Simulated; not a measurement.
## What each rung costs, and what it gives

The pair of CO2 (SMILES O=C=O, atoms 1–3) and SiH4 (SMILES [SiH4], atoms 4–8), both closed shells, in one local arrangement (a lower one may exist), relaxed at PBE0-D4/def2-TZVP:

```xyz
8
angstrom
O -0.3733 -1.2705 -2.7615
C -0.2958 -0.1846 -2.3723
O -0.2184 0.9031 -1.9846
Si 0.1777 0.1153 1.4245
H -0.9971 1.0195 1.3660
H 1.4031 0.8542 1.0320
H -0.0299 -1.0243 0.4924
H 0.3337 -0.4127 2.8033
```

Interaction energies are counterpoise-corrected; the time is that of the whole pair.

Program: an electronic-structure code. Basis: as named in each row. Cores are frozen in the correlated methods. B3LYP uses VWN-RPA correlation. Extrapolation: Hartree–Fock as exp(−7.88 √X), correlation as X^−2.97.

Times are rough, for one single point on 4 threads of a shared host (Arm Neoverse V2).

The estimate by CCSD(T) at an estimated basis limit (MP2 extrapolated from triple and quadruple zeta, plus CCSD(T) − MP2 in triple zeta) is -4.3 kJ/mol.

```tsv
method	basis	time (s)	interaction energy (kJ/mol)	method less estimate
HF	STO-3G	under 1	2.0	6.3
PBE-D4	STO-3G	under 1	-2.2	2.1
SPW92	def2-SVP	under 1	-6.1	-1.8
PBE-D4	def2-SVP	under 1	-4.2	0.1
B3LYP-D4	6-31G	under 1	-3.1	1.2
PBE0-D4	def2-SVP	under 1	-3.9	0.4
CCSD(T)	def2-SVP	1	-0.8	3.5
PBE-D4	def2-TZVPPD	1	-4.4	-0.1
revPBE-D4	def2-TZVPPD	1	-2.4	1.8
BLYP-D4	def2-TZVPPD	1	-2.8	1.5
B3LYP-D4	def2-TZVPPD	2	-3.6	0.7
HSE06-D4	def2-TZVPPD	2	-4.1	0.2
PBE0-D4	def2-TZVPPD	2	-4.1	0.2
wB97M-V	def2-SVP	2	-3.9	0.4
r2SCAN-D4	def2-TZVPPD	2	-4.2	0.1
B2PLYP	def2-TZVPPD	3	-0.9	3.3
wB97X-V	def2-TZVPPD	4	-4.3	0.0
B97M-V	def2-TZVPPD	4	-4.0	0.2
wB97M-V	def2-TZVPPD	6	-4.2	0.1
MP2	def2-QZVPPD	10	-4.0	0.3
CCSD(T)	def2-TZVPPD	58	-3.5	0.7
```

No T1 diagnostic of these runs exceeds 0.019.
